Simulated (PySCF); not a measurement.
**Spin states and ions at one geometry of At(CH3)2Cl**

PySCF 2.14.0, RKS BP86, At def2-SVP with ECP60, C def2-SVP, H def2-SVP, Cl def2-SVP; non-relativistic Hamiltonian with scalar-relativistic core potentials where named; density fitting; no spin-orbit coupling; singlets restricted, open shells unrestricted. The geometry is relaxed for charge 0, singlet, vacuum:

```xyz
10

At   -0.2555    0.3225   -0.0168
C     2.0159    0.3903   -0.2387
H     2.2350    0.7540   -1.2577
H     2.4035    1.0553    0.5525
H     2.2513   -0.6787   -0.0834
C    -0.3008    2.6774   -0.3840
H     0.1018    2.8892   -1.3919
H    -1.3658    2.9728   -0.3188
H     0.2913    3.1759    0.4059
Cl    0.1488   -2.3579    0.3604
```

Energies count from the relaxed state; an electron taken off or put on is at rest in vacuum. Charges and spins are Mulliken's.

```
                     state  energy (eV)  spin squared  charge on At1 (e)  spin on At1 (e)  dipole about the centre of mass (D)
 charge 0, singlet, vacuum         0.00          0.00               0.49             0.00                                 5.64
 charge 0, triplet, vacuum         3.26          2.00               0.42             0.94                                 3.00
charge +1, doublet, vacuum         8.57          0.75               0.70             0.34                                 3.90
```

Problem. What does the state charge -1, doublet, vacuum give?

Solution. energy (eV) -0.12, spin squared 0.75, charge on At1 (e) 0.12, spin on At1 (e) 0.46, dipole about the centre of mass (D) 4.55.

With an electron taken off (doublet) the charges change, summed by element, by At +0.21 e, C +0.02 e, H +0.33 e, Cl +0.44 e. The vertical ionisation energy is 8.57 eV, against −ε(HOMO) = 5.23 eV of the relaxed state. The level lies 3.3 eV too high, as is usual for semilocal functionals and global hybrids, which keep a self-interaction error.

With an electron put on (doublet) the charges change, summed by element, by At -0.37 e, C -0.01 e, H -0.49 e, Cl -0.13 e. The vertical electron affinity is 0.12 eV, against −ε(LUMO) = 2.92 eV of the relaxed state. The basis has no diffuse functions, which an added electron needs. The added electron's level lies above zero.

Open shells may have lower solutions than those found.

Cost: 5 timed runs behind this (inputs of 10 atoms) took 3.9 to 53 s of wall time each (median 6.1 s), on 2 threads of Arm Neoverse V2. The hosts were shared with other jobs, which can slow a run.
